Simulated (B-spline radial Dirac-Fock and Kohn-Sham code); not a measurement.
**Photoabsorption cross section of F⁵⁺ by shell**

System: the F⁵⁺ ion in the configuration [He] 2s2.

Model: the independent-particle Dirac-Slater model, thresholds from Dirac-Fock. Program: a radial B-spline solver.

Computed thresholds (eV): K 868.3, L1 154.0.

```tsv
photon energy (eV)	total (b)	K (%)	L (%)
274	208300	–	100.0
388	102800	–	100.0
448	75850	–	100.0
477	66210	–	100.0
722	25780	–	100.0
1070	165300	94.0	6.0
1140	140400	94.0	6.0
1340	91390	93.9	6.1
2000	30270	93.5	6.5
3040	9172	93.2	6.8
3670	5296	93.0	7.0
7030	751.5	92.6	7.4
21500	22.67	92.3	7.7
46700	1.830	92.2	7.8
51300	1.345	92.2	7.8
72200	0.4380	92.2	7.8
82100	0.2871	92.1	7.9
104000	0.1320	92.1	7.9
105000	0.1279	92.1	7.9
```

Question: With what power of the photon energy does the total fall between 104000 and 105000 eV?

Answer: As E^-3.28. The non-relativistic Born limit for an s electron far above threshold is E^-3.5; near threshold and at relativistic energies the fall is slower.

Run: 0.66 s of CPU time on 1 thread of Neoverse-N1 (shared host), peak memory 0.31 GiB.
